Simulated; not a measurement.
Program: an electronic-structure code. Geometries: PBE0-D4/def2-TZVP. ΔE: electronic, gas phase. CCSD(T)/CBS adds triple-zeta CCSD(T) − MP2 to the extrapolated MP2 energy (def2 sets, frozen cores). This one scheme is used for every species. DFT in def2-TZVPP. def2 core potentials past Kr. For Sn outer-core shells are correlated without core-valence functions, which leaves a few kJ/mol of doubt a bond. One conformer a species, not always the lowest.

Consider the redistribution: `[NH2][SnH]([OH])[SiH2]F` + `BC` → `[CH3][SnH]([NH2])[OH]` + `B[SiH2]F`.

`[NH2][SnH]([OH])[SiH2]F`:

Cartesian coordinates in Å:
```
N -0.890 0.134 -1.845
Sn -0.655 -0.438 0.082
O 0.138 -2.237 -0.048
Si 1.114 0.894 1.401
F 2.099 1.564 0.322
H -0.124 0.670 -2.230
H -1.752 0.628 -2.036
H -2.232 -0.568 0.740
H -0.118 -2.666 -0.869
H 1.920 0.025 2.293
H 0.502 1.993 2.191
```

`BC`:

Z-matrix (Å, degrees):
```
C
B 1 1.548
H 1 1.091 2 115.2
H 1 1.105 2 103.3 3 -114.8
H 1 1.091 2 115.2 3 130.4
H 2 1.199 1 120.9 3 -157.0
H 2 1.199 1 120.9 3 26.7
```

`[CH3][SnH]([NH2])[OH]`:

```xyz
11

C    -1.260   -0.983    0.743
Sn    0.047    0.009   -0.607
N     0.879    1.720    0.080
O     1.558   -1.244   -0.759
H    -0.783   -1.046    1.721
H    -2.203   -0.444    0.834
H    -1.454   -1.992    0.380
H    -0.571    0.357   -2.166
H     0.885    1.839    1.083
H     0.527    2.568   -0.342
H     2.376   -0.784   -0.966
```

`B[SiH2]F`:

```xyz
7

B     0.296   -1.108    0.367
Si   -0.195    0.732   -0.244
F     0.340    1.086   -1.717
H     0.923   -1.886   -0.288
H    -0.060   -1.454    1.456
H     0.372    1.747    0.689
H    -1.677    0.882   -0.262
```

| level | ΔE (eV) |
| --- | --- |
| PBE0-D4 | 0.60 |
| B2PLYP | 0.55 |
| r2SCAN | 0.60 |
| MP2/def2-TZVPP | 0.50 |
| CCSD/def2-TZVPP | 0.47 |
| CCSD(T)/def2-TZVPP | 0.47 |
| SCS-MP2/def2-QZVPP | 0.49 |
| MP2/CBS(def2) | 0.52 |

Question: What does CCSD(T)/CBS give? (An estimate is asked.)

Answer: the program gave: +0.50 eV. The listed levels differ from it by 0.10, 0.05, 0.10, 0.00, -0.03, -0.03, -0.01, 0.02 eV.

Largest T1 diagnostic among the species: 0.013.

CCSD(T)/CBS has its own doubt, a few kJ/mol and more with outer-core shells, so smaller differences from it don't rank the levels.

Wall times of runs on species here (7 to 11 atoms): PBE0-D4/def2-TZVPP single point (4 runs), 1.1 to 5.5 s each on 2 to 4 threads; CCSD(T)/def2-QZVPP single point, 6.5 s on one NVIDIA H100 GPU, with 2 threads; CCSD(T)/def2-TZVPP single point (4 runs), 3.3 s to 2.5 min each on 2 to 4 threads, plus one NVIDIA H100 GPU for one of the runs; PBE0-D4/def2-TZVP relaxation (4 runs), 6.5 to 96 s each on 2 to 4 threads, plus one NVIDIA H100 GPU for one of the runs. They ran on various AMD EPYC, Arm Neoverse and Intel Xeon processors (where recorded). Some hosts and some GPUs were shared, and the program was a development build.
